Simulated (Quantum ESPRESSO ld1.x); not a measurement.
ld1.x (Quantum ESPRESSO 7.5) input

```
 &input
    zed=92.0,
    iswitch=1,
    rel=2,
    dft='REVPBE',
    config='[Xe] 4f14 5d10 5f2.5 6s1.5 6p6',
    rel_dist='energy',
    verbosity='high',
    lsmall=.true.,
    prefix='ld1',
    max_out_wfc=37,
    file_charge='ld1.rho',
 /
```

Command: `OMP_NUM_THREADS=1 ld1.x < ld1.in > ld1.out`

Output (excerpt):

```
     Program LD1 v.7.5 starts

     --------------------------- All-electron run ----------------------------

     dirac relativistic calculation

     atomic number is 92.00
     dft =REVPBE   lsd =0 sic =0 latt =0  beta=0.20 tr2=1.0E-14
     Exchange-correlation= REVPBE
                           (   1   4   4   4   0   0   0)
     mesh =2141 r(mesh) =  99.30654 a.u. xmin = -8.00 dx = 0.00800
     1 Ry =  13.60569312 eV, c = 137.03599908

     n l j   nl                  e(Ry)          e(Ha)          e(eV)
     Spin orbit split results
     1 0 0.5 1S 1( 2.00)   -8516.711645973   -4258.355822986-115875.7650721
     2 0 0.5 2S 1( 2.00)   -1592.758615357    -796.379307679 -21670.5849396
     2 1 0.5 2P 1( 2.00)   -1535.413090518    -767.706545259 -20890.3593266
     2 1 1.5 2P 1( 4.00)   -1253.937177798    -626.968588899 -17060.6844366
     3 0 0.5 3S 1( 2.00)    -404.109407270    -202.054703635  -5498.1885834
     3 1 0.5 3P 1( 2.00)    -378.160879990    -189.080439995  -5145.1408843
     3 1 1.5 3P 1( 4.00)    -313.301039723    -156.650519861  -4262.6778016
     4 0 0.5 4S 1( 2.00)    -105.034974113     -52.517487056  -1429.0736250
     4 1 0.5 4P 1( 2.00)     -93.364586920     -46.682293460  -1270.2899182
     4 1 1.5 4P 1( 4.00)     -76.456141564     -38.228070782  -1040.2387995
     3 2 1.5 3D 1( 4.00)    -272.436294016    -136.218147008  -3706.6846119
     3 2 2.5 3D 1( 6.00)    -259.286312988    -129.643156494  -3527.7700055
     5 0 0.5 5S 1( 2.00)     -25.463977090     -12.731988545   -346.4550580
     5 1 0.5 5P 1( 2.00)     -20.943641503     -10.471820752   -284.9527592
     5 1 1.5 5P 1( 4.00)     -16.946030661      -8.473015331   -230.5624928
     4 2 1.5 4D 1( 4.00)     -57.936078979     -28.968039489   -788.2605113
     4 2 2.5 4D 1( 6.00)     -54.828269880     -27.414134940   -745.9766145
     4 3 2.5 4F 1( 6.00)     -30.497249722     -15.248624861   -414.9362208
     4 3 3.5 4F 1( 8.00)     -29.687659967     -14.843829984   -403.9211911
     5 2 1.5 5D 1( 4.00)     -10.342340280      -5.171170140   -140.7147080
     5 2 2.5 5D 1( 6.00)      -9.747439390      -4.873719695   -132.6206691
     5 3 2.5 5F 1( 2.50)      -2.914471424      -1.457235712    -39.6534038
     5 3 3.5 5F 1( 0.00)      -2.843905081      -1.421952540    -38.6932998
     6 0 0.5 6S 1( 1.50)      -6.140755901      -3.070377950    -83.5492403
     6 1 0.5 6P 1( 2.00)      -4.791850423      -2.395925211    -65.1964463
     6 1 1.5 6P 1( 4.00)      -4.070117599      -2.035058800    -55.3767710
     Averaged results
     1 0     1S 1( 2.00)   -8516.711645973   -4258.355822986-115875.7650721
     2 0     2S 1( 2.00)   -1592.758615357    -796.379307679 -21670.5849396
     2 1     2P 1( 6.00)   -1347.762482038    -673.881241019 -18337.2427333
     3 0     3S 1( 2.00)    -404.109407270    -202.054703635  -5498.1885834
     3 1     3P 1( 6.00)    -334.920986478    -167.460493239  -4556.8321625
     4 0     4S 1( 2.00)    -105.034974113     -52.517487056  -1429.0736250
     4 1     4P 1( 6.00)     -82.092290016     -41.046145008  -1116.9225057
     3 2     3D 1(10.00)    -264.546305399    -132.273152700  -3599.3358481
     5 0     5S 1( 2.00)     -25.463977090     -12.731988545   -346.4550580
     5 1     5P 1( 6.00)     -18.278567609      -9.139283804   -248.6925816
     4 2     4D 1(10.00)     -56.071393520     -28.035696760   -762.8901732
     4 3     4F 1(14.00)     -30.034627005     -15.017313503   -408.6419181
     5 2     5D 1(10.00)      -9.985399746      -4.992699873   -135.8582847
     5 3     5F 1( 2.50)      -2.874147799      -1.437073900    -39.1047729
     6 0     6S 1( 1.50)      -6.140755901      -3.070377950    -83.5492403
     6 1     6P 1( 6.00)      -4.310695207      -2.155347604    -58.6499961

     final scf error:  5.5E-15 reached in  33 iterations

     Etot =  -56160.203839 Ry,  -28080.101920 Ha, -764098.499164 eV

     Ekin =   68930.554219 Ry,   34465.277110 Ha,  937847.967505 eV
     Encl = -144833.731133 Ry,  -72416.865567 Ha,-1970563.299658 eV
     Eh   =   20699.064506 Ry,   10349.532253 Ha,  281625.119606 eV
     Exc  =    -956.091432 Ry,    -478.045716 Ha,  -13008.286618 eV
```

Run on one thread of a shared host, so times are rough (Intel(R) Xeon(R) Processor @ 2.60GHz): 0.81 s of CPU time, 0.94 s wall, 33 iterations on 2141 mesh points.
